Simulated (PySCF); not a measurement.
PySCF was given this input:
```python
from pyscf import gto, scf, dft

mol = gto.M(
    atom='''
Br   -0.000000   -0.000000   -1.426657
Br    0.000000    0.000000    1.426657
''',
    basis='def2-svp',
    charge=0,
    spin=2,
    verbose=4,
)

mf = dft.UKS(mol)
mf.xc = 'b3lyp'
mf.kernel()
mf.analyze()
```

**Question.** What does this run give for the total energy, number of basis functions, HOMO energy, nuclear repulsion energy, dipole moment, <S^2>?

**Answer.** 
```json
{
  "total_energy": "-5147.6786 Eh",
  "number_of_basis_functions": "64",
  "HOMO energy": "-7.73 eV",
  "nuclear_repulsion_energy": "227.1892 Eh",
  "dipole_moment": "0.00 D",
  "<S^2>": "2.003"
}
```

These values belong to the state on which the SCF converged, which isn't shown to be the lowest.
